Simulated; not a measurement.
Method: PBE-D3(BJ)/def2-SVPD // PBE0-D3(BJ)/def2-SVP run with an electronic-structure code. Gas-phase values, no solvent.

Reference species: B20 double ring (neutral, multiplicity 1).

```
Property         Result
-------------  --------
HOMO           -5.35 eV
HOMO–LUMO gap   1.31 eV
```

Changed species: B24 double ring.

Problem. What does the change do to the HOMO and HOMO–LUMO gap?

Solution. the HOMO decreases by 0.30 eV, to -5.65 eV; the HOMO–LUMO gap falls by 0.02 eV, to 1.29 eV.
